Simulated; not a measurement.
Reactions of Cl2H2OSn (`[OH][SnH]([Cl])[Cl]`).

Program: an electronic-structure code. Geometries: PBE0-D4/def2-TZVP. ΔE: electronic, gas phase. CCSD(T)/CBS adds triple-zeta CCSD(T) − MP2 to the extrapolated MP2 energy (def2 sets, frozen cores). This one scheme is used for every species. No spin–orbit coupling; open shells (•) take unrestricted orbitals. def2 core potentials past Kr. For Br, Ge, Mo, Sn outer-core shells are correlated without core-valence functions, which leaves a few kJ/mol of doubt a bond. Scalar relativity is left out up to krypton. One conformer a species, not always the lowest.

**Question.** Order these by ΔE at CCSD(T)/CBS, lowest first. (An estimate is asked.)
A. `[OH][SnH]([Cl])[Cl]` + `C=C(Cl)Br` → `[OH][SnH2][Cl]` + `Cl/C=C(/Cl)Br`
B. `[OH][SnH]([Cl])[Cl]` + `F[C](F)F`• → `[OH][Sn]([Cl])[Cl]`• + `FC(F)F`
C. `[OH][SnH]([Cl])[Cl]` + `[NH]=[Mo](=[NH])([NH2])[OH]` → `[NH2][SnH]([OH])[Cl]` + `[NH]=[Mo](=[NH])([OH])[Cl]`
D. `[OH][SnH]([Cl])[Cl]` + `CC(O)(F)C=N` → `[OH][Sn]([OH])([Cl])[Cl]` + `CC(F)C=N`
E. `[OH][SnH]([Cl])[Cl]` + `C[S][GeH2][OH]` → `C[S][SnH]([Cl])[Cl]` + `[OH][GeH2][OH]`

**Answer.** B (-155.6 kJ/mol), D (-58.8 kJ/mol), E (-29.1 kJ/mol), C (+8.6 kJ/mol), A (+164.4 kJ/mol).

Largest T1 diagnostic: 0.022, for `[NH]=[Mo](=[NH])([NH2])[OH]`.

Wall times of runs on species here (4 to 12 atoms): PBE0-D4/def2-TZVP relaxation (16 runs), 3.8 s to 5.6 min each; PBE0-D4/def2-TZVP vibrational analysis (11 runs), 11 s to 2.4 min each. They ran on 2 to 4 threads of various AMD EPYC, Arm Neoverse and Intel Xeon processors (where recorded). Some hosts were shared, and the program was a development build.
